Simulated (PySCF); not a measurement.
These 2 structures share the formula C4H17N3Si3. Computed with PBE0-D3(BJ)/def2-SVP geometry optimisation, gas phase in PySCF 2.14.0. Energies are electronic, without zero-point or thermal terms, for one conformer each. No frequencies were run at this level. Point groups hold within 0.08 Å.

Question: Order them by energy at this level, lowest first, and give relative energies in kJ/mol.
A. `[CH3:1][C:2]([CH3:3])([CH3:4])[N:5]1[SiH2:6][NH:7][SiH2:8][NH:9][SiH2:10]1` with C2–N5–Si6–N7 -130°, N5–Si6–N7–Si8 -58°, Si6–N7–Si8–N9 18°, N7–Si8–N9–Si10 42°
B. `[CH3:1][CH2:2][CH2:3][Si@@H:4]1[NH:5][SiH2:6][NH:7][Si@@H:8]([CH3:9])[NH:10]1` with C1–C2–C3–Si4 -65°, C2–C3–Si4–N5 -162°, C3–Si4–N5–Si6 -168°, Si4–N5–Si6–N7 9°, N5–Si6–N7–Si8 40°, Si6–N7–Si8–C9 -163°

Answer: B (0.0), A (98.6).

As drawn, the lower has an Si–C bond, which the higher lacks.

```json
{"SMILES": "CCC[Si@@H]1N[SiH2]N[Si@@H](C)N1", "E (Eh)": "-1194.34891", "E rel (kJ/mol)": "0.0", "dipole (D)": "1.05", "point group": "C1", "A, B, C (MHz)": "1138, 583.3, 411.0"}
{"SMILES": "CC(C)(C)N1[SiH2]N[SiH2]N[SiH2]1", "E (Eh)": "-1194.31137", "E rel (kJ/mol)": "98.6", "dipole (D)": "0.76", "point group": "C1", "A, B, C (MHz)": "1529, 603.2, 505.4"}
```

How do the relative energies change in single points at CAM-B3LYP/pcSseg-1 (no added dispersion term) on the same geometries?

| SMILES | PBE0-D3(BJ)/def2-SVP (kJ/mol) | CAM-B3LYP/pcSseg-1 (kJ/mol) | shift |
| --- | --- | --- | --- |
| CCC[Si@@H]1N[SiH2]N[Si@@H](C)N1 | 0.0 | 0.0 | 0.0 |
| CC(C)(C)N1[SiH2]N[SiH2]N[SiH2]1 | 98.6 | 107.9 | +9.3 |

Each column counts from its own lowest isomer. The order is unchanged; the largest shift is 9.3 kJ/mol.

Wall times with 27 atoms in the input: CAM-B3LYP/pcSseg-1 NMR shielding (2 runs), 3.7 to 5.3 min each; PBE0-D3(BJ)/def2-SVP geometry optimisation (2 runs), 21 to 26 min each. They ran on one thread of AMD EPYC or Intel Xeon at 2.5 GHz. The times give a sense of scale, and aren't a controlled comparison. The hosts were shared with other jobs, which can slow a run.
